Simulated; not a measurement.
# A saddle search, step by step

C2H8BN, singlet, PBE0-D4/def2-mTZVP. Settings; a guess of the unstable mode was typed too, and convergence needs a confirmed negative curvature besides the force tolerance:

```yaml
hamiltonian: {xc: pbe0, dispersion: d4}
saddle:
  f_tol: 0.1
  max_steps: 40
```

Start:

B1  (0.127, -0.328, 1.120)
N2  (0.000, 0.878, 0.142)
C3  (-0.878, 0.920, -0.982)
C4  (0.746, -1.509, 0.464)
H5  (1.045, -0.047, 0.077)
H6  (0.030, -0.157, 2.252)
H7  (0.188, 1.702, 0.556)
H8  (-0.841, 0.015, -1.481)
H9  (-0.724, 1.563, -1.711)
H10  (-1.901, 1.073, -0.659)
H11  (1.288, -2.402, 0.965)
H12  (0.838, -1.641, -0.606)
(Å)

```tsv
step	energy less the last (meV)	largest force component (eV/Å)
1	779.4	3.843
2	81.9	1.356
3	18.7	0.486
4	8.0	0.360
5	2.5	0.148
6	1.0	0.098
7	0.1	0.009
8	0.0	0.005
9	0.0	0.002
```

Step 2, positions (Å) and forces (eV/Å):

```
atom       x       y       z      Fx      Fy      Fz
  B1   0.114  -0.355   1.099   0.150   0.277  -1.356
  N2   0.038   0.840   0.116  -0.286  -0.165   0.750
  C3  -0.907   0.864  -0.975  -0.109  -0.259   0.516
  C4   0.734  -1.482   0.378   0.551   0.451   0.747
  H5   1.188  -0.013   0.213  -0.080  -1.247  -0.165
  H6   0.022  -0.153   2.254   0.018  -0.038   0.407
  H7   0.227   1.718   0.553  -0.271   0.666   0.148
  H8  -0.886  -0.105  -1.449   0.114  -0.208  -0.454
  H9  -0.635   1.635  -1.664   0.053   0.410  -0.698
 H10  -1.950   1.005  -0.666   0.004   0.193   0.213
 H11   1.222  -2.251   0.984  -0.124  -0.048  -0.404
 H12   0.750  -1.635  -0.706  -0.022  -0.033   0.296
```

Last step (9):

```
12
angstrom
B 0.1257 -0.3713 1.1099
N 0.0354 0.8311 0.1351
C -0.8939 0.8686 -0.9817
C 0.7699 -1.4859 0.4269
H 1.0920 0.0095 0.1031
H 0.0515 -0.1559 2.2819
H 0.1744 1.7311 0.5739
H -0.8539 -0.0797 -1.5166
H -0.6288 1.6627 -1.6824
H -1.9270 1.0212 -0.6484
H 1.2448 -2.2906 0.9794
H 0.7277 -1.6743 -0.6458
```

The run took about 3.4 min on 4 CPU threads of an Intel Xeon (shared host).
